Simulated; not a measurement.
The numbers below are computed, except where a source is named.
All-electron atom: Lr IV in [Rn] 5f14. Code: a radial shooting solver on a logarithmic mesh with Libxc functionals. Model: scalar-relativistic Kohn-Sham, PBE, spin-polarised, spherical densities, point nucleus.

Normalised radial functions P(r) = r R(r), r in bohr:

| r | 6s |
|---|---|
| 0.00135 | 0.1185 |
| 0.001815 | 0.1343 |
| 0.002421 | 0.1478 |
| 0.003255 | 0.1568 |
| 0.004342 | 0.1567 |
| 0.005837 | 0.1417 |
| 0.007785 | 0.1065 |
| 0.01038 | 0.0463 |
| 0.01396 | -0.0410 |
| 0.01862 | -0.1374 |
| 0.02503 | -0.2151 |
| 0.03339 | -0.2195 |
| 0.04453 | -0.1093 |
| 0.05987 | 0.1096 |
| 0.07986 | 0.2984 |
| 0.1074 | 0.2557 |
| 0.1432 | -0.0836 |
| 0.191 | -0.4181 |
| 0.2568 | -0.2651 |
| 0.3425 | 0.3328 |
| 0.4605 | 0.6163 |
| 0.6142 | 0.0481 |
| 0.8257 | -0.8273 |
| 1.101 | -1.1221 |
| 1.469 | -0.8067 |
| 1.975 | -0.3453 |
| 2.634 | -0.0899 |
| 3.541 | -0.0118 |
| 4.723 | -0.0007 |

6s: eigenvalue -96.967 eV, 5 radial nodes at r = 0.0123, 0.0522, 0.135, 0.294, 0.624 bohr, <r> = 1.17 bohr, 90 % of the charge inside 1.66 bohr.

Timing: the run behind this took 0.54 s on one thread (processor not recorded).
